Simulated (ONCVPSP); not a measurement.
Cr: ONCV pseudisation with LDA (Perdew-Zunger), scalar-relativistic reference atom.

ONCVPSP 4.0.1 was run on this input:

```
# ATOM AND REFERENCE CONFIGURATION
# atsym  z   nc   nv     iexc    psfile
  Cr 24.00    3    4        3      upf
#
#   n    l    f
    1    0    2.00
    2    0    2.00
    2    1    6.00
    3    0    2.00
    3    1    6.00
    3    2    5.00
    4    1    1.00
#
# PSEUDOPOTENTIAL AND OPTIMIZATION
# lmax
    2
#
#   l,   rc,      ep,       ncon, nbas, qcut
    0    1.25    0.00    4    7   12.00
    1    1.85    0.00    3    7    7.00
    2    2.20    0.00    5   10    7.30
#
# LOCAL POTENTIAL
# lloc, lpopt,  rc(5),   dvloc0
    4    5    1.00    6.00
#
# VANDERBILT-KLEINMAN-BYLANDER PROJECTORs
# l, nproj, debl
    0    2    1.90
    1    2    2.30
    2    2    1.20
#
# MODEL CORE CHARGE
# icmod, fcfact, rcfact
    0    0.00    0.00
#
# LOG DERIVATIVE ANALYSIS
# epsh1, epsh2, depsh
   -4.00    5.00    0.02
#
# OUTPUT GRID
# rlmax, drl
    6.00    0.01
#
# TEST CONFIGURATIONS
# ncnf
    4
# nvcnf
#   n    l    f
    5
    3    0    2.00
    3    1    6.00
    3    2    5.00
    4    1    0.00
    4    0    1.00
#
    4
    3    0    2.00
    3    1    6.00
    3    2    5.00
    4    1    0.00
#
    4
    3    0    2.00
    3    1    6.00
    3    2    4.00
    4    1    0.00
#
    4
    3    0    2.00
    3    1    6.00
    3    2    6.00
    4    1    0.00
#
```

Command:

```bash
oncvpsp.x < Cr.dat > Cr.out
```

Resulting log (shortened: citation, most of the input echo, consistency checks and plot data are left out):

```
[... start of the log left out ...]
      PS_ref= -8.31968660D+01  PS_tst= -8.33146936D+01  dif= -1.18D-01
      PSP excitation error=  9.09D-05

Test configuration 2

   n   l     f        eae           eps        diff
   1   0  2.0000 -215.86007584
   2   0  2.0000  -24.70777639
   2   1  6.0000  -20.84379166
   3   0  2.0000   -2.96327473   -2.96351105   -2.36D-04
   3   1  6.0000   -1.92781314   -1.92802035   -2.07D-04
   3   2  5.0000   -0.37346507   -0.37392106   -4.56D-04

    Total energies and differences
      AE_ref= -1.04835992D+03  AE_tst= -1.04821523D+03  dif=  1.45D-01
      PS_ref= -8.31968660D+01  PS_tst= -8.30522634D+01  dif=  1.45D-01
      PSP excitation error=  7.96D-05

Test configuration 3

   n   l     f        eae           eps        diff
   1   0  2.0000 -216.38539319
   2   0  2.0000  -25.24832620
   2   1  6.0000  -21.38272463
   3   0  2.0000   -3.48327887   -3.48008850    3.19D-03
   3   1  6.0000   -2.44157331   -2.43820507    3.37D-03
   3   2  4.0000   -0.85044181   -0.84551300    4.93D-03

    Total energies and differences
      AE_ref= -1.04835992D+03  AE_tst= -1.04761464D+03  dif=  7.45D-01
      PS_ref= -8.31968660D+01  PS_tst= -8.24529183D+01  dif=  7.44D-01
      PSP excitation error=  1.33D-03

Test configuration 4

sratom123: lschfb convergence ERROR n,l,iter=   3   2   4
```

The run stopped because the all-electron bound-state solver failed for one shell.

The run took about 3.5 s on one core of a shared server CPU.
